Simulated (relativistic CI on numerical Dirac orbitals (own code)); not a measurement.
# Electric-dipole lines of Ds78+

Calculated at this level of theory: Dirac-Coulomb-Breit CI, orbitals from a KLI potential per configuration, model QED, unscaled Slater integrals (own radial code, finite nucleus).

Configuration list (outside the closed core [Ar] 3d10): 4s2 4p2, 4s2 4p 4d, 4s 4p3, 4s2 4d2, 4s2 4p 4f, 4p4, 4s 4p2 4d, 4s2 4f2, 4s 4p2 4f, 4p2 4d2, 4s2 4d 4f, 4s 4p 4d2, 4p2 4f2, 4p3 4d, 4s 4p 4d 4f, 4p3 4f, 4s2 4d 5s, 4s 4p 4f2, 4s2 4p 5s, 4p2 4d 4f, 4s2 4f 5s, 4s2 4p 5p, 4s 4p 4d 5s, 4p3 5s, 4s2 4p 5d, 4s 4p2 5s, 4s 4p 4f 5s, 4s2 4p 5f, 4s2 4p 5g, 4p2 4d 5s, 4s2 5s2, 4s 4p2 5p, 4p2 4f 5s, 4s 4p2 5d, 4s2 4p 6s, 4s 4p2 5f. Levels of other configurations are missing.

| λ vac (Å) | Lower | Upper | A (s⁻¹) | gf | Branching (%) |
| --- | --- | --- | --- | --- | --- |
| 10.464 | 4s2 4p 4d 3F°_2 [6] | 4s2 4d2 3F_2 [54] | 3.32e+13 | 2.73e+00 | 43.9 |
| 10.549 | 4s 4p2 4d 3D_1 [10] | 4s 4p 4d2 3D°_1 [88] | 5.42e+13 | 2.71e+00 | 99.6 |
| 10.566 | 4s 4p2 4d 3D_2 [11] | 4s 4p 4d2 3D°_2 [89] | 5.56e+13 | 4.65e+00 | 88.3 |
| 10.570 | 4s2 4p2 3P_0 [1] | 4s2 4p 4d 3D°_1 [7] | 5.09e+13 | 2.56e+00 | 99.9 |
| 10.591 | 4s2 4p2 3P_1 [2] | 4s2 4p 4d 3P°_1 [33] | 3.38e+13 | 1.70e+00 | 87.8 |
| 10.604 | 4s 4p3 1P°_1 [5] | 4s 4p2 4d 3F_2 [52] | 2.79e+13 | 2.35e+00 | 44.9 |
| 10.616 | 4s 4p3 3P°_2 [4] | 4s 4p2 4d 3F_3 [50] | 1.70e+13 | 2.01e+00 | 52.5 |
| 10.622 | 4s2 4p2 3P_1 [2] | 4s2 4p 4d 3D°_2 [30] | 1.81e+13 | 1.53e+00 | 39.3 |
| 10.623 | 4s 4p3 1P°_1 [5] | 4s 4p2 4d 3D_1 [51] | 4.86e+13 | 2.47e+00 | 76.3 |
| 10.627 | 4s 4p3 3P°_2 [4] | 4s 4p2 4d 3D_2 [48] | 3.88e+13 | 3.29e+00 | 93.0 |
| 10.650 | 4s2 4p 4f 3G_4 [17] | 4s2 4d 4f 3H°_5 [165] | 3.33e+13 | 6.23e+00 | 98.0 |
| 10.651 | 4s 4p2 4f 3F°_4 [22] | 4s 4p 4d 4f 3G_5 [231] | 3.98e+13 | 7.44e+00 | 98.3 |
| 10.670 | 4s2 4p2 1D_2 [3] | 4s2 4p 4d 3F°_3 [31] | 2.90e+13 | 3.46e+00 | 99.9 |
| 10.674 | 4s 4p3 3P°_2 [4] | 4s 4p2 4d 1F_3 [46] | 1.72e+13 | 2.06e+00 | 55.5 |
| 10.685 | 4s2 4p2 1D_2 [3] | 4s2 4p 4d 3D°_2 [30] | 2.78e+13 | 2.38e+00 | 60.6 |
| 10.693 | 4s 4p2 4f 3F°_4 [22] | 4s 4p 4d 4f 3F_4 [229] | 3.69e+13 | 5.69e+00 | 96.6 |
| 10.701 | 4s 4p2 4f 3F°_3 [21] | 4s 4p 4d 4f 3G_4 [205] | 4.14e+13 | 6.39e+00 | 97.5 |
| 10.716 | 4s2 4p 4f 3G_4 [17] | 4s2 4d 4f 3G°_4 [162] | 2.25e+13 | 3.48e+00 | 58.6 |
| 10.719 | 4s2 4p 4f 3G_3 [14] | 4s2 4d 4f 3H°_4 [151] | 3.69e+13 | 5.72e+00 | 99.2 |
| 10.743 | 4s 4p2 4f 3F°_2 [20] | 4s 4p 4d 4f 3G_3 [203] | 3.48e+13 | 4.22e+00 | 95.0 |
| 10.770 | 4s2 4p 4d 3F°_3 [9] | 4s2 4d2 1G_4 [77] | 2.23e+13 | 3.49e+00 | 99.4 |
| 10.793 | 4s2 4p 4d 3D°_1 [7] | 4s2 4d2 3F_2 [54] | 4.23e+13 | 3.69e+00 | 55.9 |
| 11.416 | 4s2 4p 4d 3F°_2 [6] | 4s 4p2 4d 3F_3 [50] | 1.52e+13 | 2.07e+00 | 46.9 |
| 11.446 | 4s2 4p 4f 3G_4 [17] | 4s 4p2 4f 3F°_3 [150] | 2.54e+13 | 3.50e+00 | 95.7 |
| 11.476 | 4s2 4p2 1D_2 [3] | 4s 4p3 1D°_2 [28] | 2.66e+13 | 2.62e+00 | 98.7 |
| 11.483 | 4s2 4p 4d 3F°_2 [6] | 4s 4p2 4d 1F_3 [46] | 1.36e+13 | 1.89e+00 | 44.0 |
| 11.525 | 4s2 4p 4d 3D°_1 [7] | 4s 4p2 4d 3F_2 [52] | 2.76e+13 | 2.75e+00 | 44.4 |
| 11.550 | 4s2 4p 4f 3G_4 [17] | 4s 4p2 4f 3G°_5 [146] | 1.65e+13 | 3.64e+00 | 95.2 |
| 11.612 | 4s2 4p 4d 3P°_2 [8] | 4s 4p2 4d 3D_3 [64] | 2.34e+13 | 3.31e+00 | 92.3 |
| 27.167 | 4s2 4p2 1D_2 [3] | 4s2 4p 4d 3F°_3 [9] | 1.93e+12 | 1.50e+00 | 100.0 |

Terms are leading LS components. Brackets give the number of a level in order of energy, since labels repeat. The list gives strong lines, with weight on those to low levels, without lines whose two gauges differ by over a factor of 2.5, among the lowest 400 of 1751 levels, so that lines to higher ones, which can be the strongest, are missing. Levels whose partners in the same complex of configurations lie outside the list can be far off, and so can their lines. Rates are taken at the computed energies, electric ones in the length gauge.

At this charge energies of transitions that change n are usually good to better than 1 %, and those within a shell (Δn = 0) to a few per cent.

Question: From the table, what is the radiative lifetime of 4s2 4d2 3F_2?

Answer: The listed rates from this level add up to about 7.55e+13 s⁻¹, 100 % of its decay; with all channels τ = 1.32e-14 s.

LS names give the leading component of a level, which can be under half, so a name can repeat, a term be missing and a line seem to break the LS rules.

Run time: the calculation behind this took 3.3 s (wall time) on one thread (processor not recorded).
